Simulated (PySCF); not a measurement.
Se(SiH3)2 (H6SeSi2), SMILES [SiH3][Se][SiH3]. Heavy atoms are numbered as in [Se:1]([SiH3:2])[SiH3:6]. Hydrogens are named by the atom that carries them. In this C2v structure each SiH3 has one hydrogen in the Si–Se–Si plane and two out of it, with different charges; "H on Si2" below is the in-plane one.

Coordinates come from a PBE0-D3(BJ)/def2-SVP optimisation.

All values below come from PySCF with PBE/def2-TZVPD.

Mulliken values depend strongly on the basis, most of all with diffuse functions as here. ESP charges are fitted to the potential on shells at 1.4 to 2.0 van der Waals radii. Atomic charges (e), one atom of each element:

| atom | Mulliken | meta-Löwdin | IAO | ESP fit |
|---|---|---|---|---|
| Se1 | -0.17 | -0.26 | -0.30 | (withheld) |
| Si2 (SiH3) | 0.14 | 0.34 | 0.44 | (withheld) |
| H on Si2 | -0.04 | -0.06 | -0.08 | (withheld) |

Problem. Fill in the missing entries. (Estimate from the structure and the level; the computed values follow.)

Solution. 
- Se1, ESP fit: -0.11
- Si2 (SiH3), ESP fit: -0.01
- H on Si2, ESP fit: 0.04
